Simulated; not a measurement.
An input meant for BeMe(SeMe) (C2H6BeSe) (charge 0, triplet; atoms displaced at random, 0.08 Å in each coordinate).

```yaml
crystal:
  periodic: [false, false, false]
  atoms:
    - {symbol: Be, position_ang: [0.380196, -0.814110, 0.347212]}
    - {symbol: C, position_ang: [0.347649, -0.910848, 2.129036]}
    - {symbol: H, position_ang: [-0.590025, -0.654297, 2.440807]}
    - {symbol: H, position_ang: [1.011493, 0.049219, 2.290667]}
    - {symbol: H, position_ang: [0.721975, -1.615060, 2.370070]}
    - {symbol: Se, position_ang: [0.178306, -0.816157, -1.648889]}
    - {symbol: C, position_ang: [-0.318301, 1.105405, -1.973355]}
    - {symbol: H, position_ang: [-1.333681, 1.211643, -1.565536]}
    - {symbol: H, position_ang: [-0.443723, 1.133171, -3.050448]}
    - {symbol: H, position_ang: [0.374363, 1.634964, -1.470424]}
basis:
  gaussian: {orbitals: "6-31G*"}
magnetization: {spin_polarized: true, initial_magnetization: 2}
hamiltonian: {xc: {name: HF}}
correlation: {method: mp2, frozen_orbitals: {Be: 0}}
scf: {omitted_lower_state_checks: [starts]}
```

```sh
$ dft run in.yaml --threads 4 --pin off --events-out ev --progress --plain --max-ram 3916MiB
```

Shortened log:

```
Functional definition: HF
Error: "frozen_orbitals" has no count for C
```

Problem. Something in this input is off. What?

Solution. Frozen orbitals are typed for one element alone, and the program wants a count for each (the count typed has to fit that element's core, too). The input was rejected before any iteration.

Run time: the run behind this (10 atoms in its input) lasted 0.1 s of wall time on 4 threads of AMD EPYC 7R43. The host was shared, so the time is rough. The program was a development build.
